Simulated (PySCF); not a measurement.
Species: ZnBr2(py)2, C10H10Br2N2Zn (singlet state).
Structure used (PBE0-D3(BJ)/def2-SVP), in Å, numbered top down from 1:
```xyz
25
C10H10Br2N2Zn angstrom
Zn     1.739   -0.018    1.069
Br     1.351   -0.029    3.397
Br     3.626   -0.028   -0.356
N      0.583    1.603    0.369
C     -0.446    2.058    1.089
C     -1.252    3.100    0.643
C     -0.965    3.686   -0.588
C      0.118    3.213   -1.325
C      0.870    2.163   -0.809
H     -0.600    1.572    2.059
H     -2.086    3.445    1.256
H     -1.576    4.510   -0.966
H      0.386    3.650   -2.289
H      1.742    1.751   -1.328
N      0.560   -1.614    0.351
C      0.803   -2.123   -0.860
C      0.041   -3.157   -1.391
C     -1.007   -3.671   -0.631
C     -1.251   -3.139    0.634
C     -0.436   -2.109    1.091
H      1.654   -1.684   -1.394
H      0.274   -3.552   -2.382
H     -1.625   -4.485   -1.018
H     -2.056   -3.518    1.265
H     -0.556   -1.662    2.085
```

The closed-shell ground state was solved at several levels (PySCF, density fitting, gas phase). Relativistic effects, spin–orbit coupling among them, are left out although an element past zinc is present.

```
                         level  basis functions  HOMO (eV)  LUMO (eV)  gap (eV)  dipole (D)
PBE0/pcSseg-1 (pcSseg-2 on Zn)              409      -6.88      -1.86      5.02        9.82
           CAM-B3LYP/def2-SVPD              436      -8.23      -0.85      7.38       10.20
 PBE/pcSseg-1 (pcSseg-2 on Zn)              409      -5.59      -2.74      2.85        9.48
```

Q: What might B3LYP/pcSseg-1 (pcSseg-2 on Zn) (409 basis functions) give for the same quantities?

A: HOMO -6.53 eV, LUMO -2.02 eV, gap 4.51 eV, dipole 9.70 D.

Q: Over all these levels, which gives the widest orbital gap and which the narrowest?

A: CAM-B3LYP/def2-SVPD (range-separated hybrid) has the widest, 7.38 eV, and PBE/pcSseg-1 (pcSseg-2 on Zn) (GGA) the narrowest, 2.85 eV. Functional and basis both differ between the two, so the spread mixes both effects.

Q: In the pcSseg-1 (pcSseg-2 on Zn) basis, how does the gap go with the fixed share of exact exchange?

A: PBE (0 %) 2.85 eV; B3LYP (20 %) 4.51 eV; PBE0 (25 %) 5.02 eV. Each rise in the share widens the gap here.

Q: How far do the dipole and the HOMO energy spread over the levels?

A: The dipole runs from 9.48 to 10.20 D (mean 9.80 D) and the HOMO from -8.23 to -5.59 eV.

Wall time of the runs with 25 atoms in the input: PBE/pcSseg-1 Zn:pcSseg-2 NMR shielding, 90 s; B3LYP/pcSseg-1 Zn:pcSseg-2 NMR shielding, 92 s; PBE0/pcSseg-1 Zn:pcSseg-2 NMR shielding, 2.2 min; TDDFT CAM-B3LYP/def2-SVPD, 4.2 min. They ran on 2 threads of AMD EPYC 9R45. This isn't a like-for-like benchmark. The hosts were shared with other jobs, which can slow a run.
